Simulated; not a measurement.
Reactions of H4O3Si (`O[SiH](O)O`).

Computed with an electronic-structure code on PBE0-D4/def2-TZVP structures; ΔE is electronic, products minus reactants. CCSD(T)/CBS adds triple-zeta CCSD(T) − MP2 to the extrapolated MP2 energy (def2 sets, frozen cores). This one scheme is used for every species. For Ga, Ge outer-core shells are correlated without core-valence functions, which leaves a few kJ/mol of doubt a bond. Scalar relativity is left out up to krypton. Each species was taken in one conformer, which may not be the lowest.

Task: Order these by ΔE at CCSD(T)/CBS, lowest first. (An estimate is asked.)
A. `O[SiH](O)O` + `BO[SiH](O)F` → `O[SiH](O)O[SiH](O)F` + `BO`
B. `O[SiH](O)O` + `Cl[SiH](Cl)C[CH2][GeH3]` → `O[SiH](O)C[SiH](Cl)Cl` + `O[CH2][GeH3]`
C. `O[SiH](O)O` + `[SiH3][GaH][Cl]` → `O[SiH](O)[SiH3]` + `[OH][GaH][Cl]`
D. `O[SiH](O)O` + `CN([SiH3])CF` → `CN([SiH3])[SiH](O)O` + `OCF`
E. `O[SiH](O)O` + `N=C(O)C[SiH2]Cl` → `O[SiH](O)C[SiH2]Cl` + `N=C(O)O`
F. `O[SiH](O)O` + `[OH][GeH2][NH][SiH3]` → `[OH][GeH2][NH][SiH](O)O` + `O[SiH3]`
G. `O[SiH](O)O` + `N[Si](F)(F)F` → `O[SiH](O)N[Si](F)(F)F` + H₂O

Result: A (-7.7 kcal/mol), F (-0.7 kcal/mol), G (+8.0 kcal/mol), D (+15.8 kcal/mol), C (+20.4 kcal/mol), E (+25.8 kcal/mol), B (+36.8 kcal/mol).

Largest T1 diagnostic: 0.014, for `BO`.

Wall-clock times of runs on species here: PBE0-D4/def2-TZVP vibrational analysis (14 runs), 0.8 s to 4.2 min each. They ran on 2 to 3 threads of various AMD EPYC and Arm Neoverse processors (where recorded), plus one NVIDIA H100 GPU for 3 of the runs. Some shared hosts and GPUs; development build.
